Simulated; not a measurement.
The numbers below are computed, except where a source is named.
Mg4+, configuration [He] 2s2 2p3 3p1 (not the ground configuration).

Level of theory: scalar-relativistic Kohn-Sham, r2SCAN, spin-unpolarised, spherical densities, finite nucleus; meta-GGA in the generalised Kohn-Sham scheme; Fermi nuclear charge, rms radius 3.057 fm (a radial shooting solver on a logarithmic mesh with Libxc functionals).

Energy parts (Ry):
total: -377.43690
kinetic: 378.13400
electron-nucleus: -848.13810
Hartree: 118.70085
exchange-correlation: -26.13365

Orbitals (lengths in bohr, moments of r in powers of bohr; <r^-3> diverges for s and p1/2; r(90%) holds 90 % of the orbital's charge):
| orbital | occ. | eigenvalue (Ry) | <r^4> | <r^-3> | r(90%) |
|---|---|---|---|---|---|
| 1s | 2 | -102.7160 | 0.001357 | - | 0.233 |
| 2s | 2 | -13.33089 | 0.3843 | - | 0.977 |
| 2p | 3 | -10.93703 | 0.3560 | 33.87 | 0.955 |
| 3p | 1 | -3.20603 | 27.19 | 4.863 | 2.84 |

The highest occupied level is 3p at -43.620 eV. The electron density at the nucleus is 1176 e/bohr^3 (large components only).

The run behind this took 0.07 s of wall time on one thread (processor not recorded).
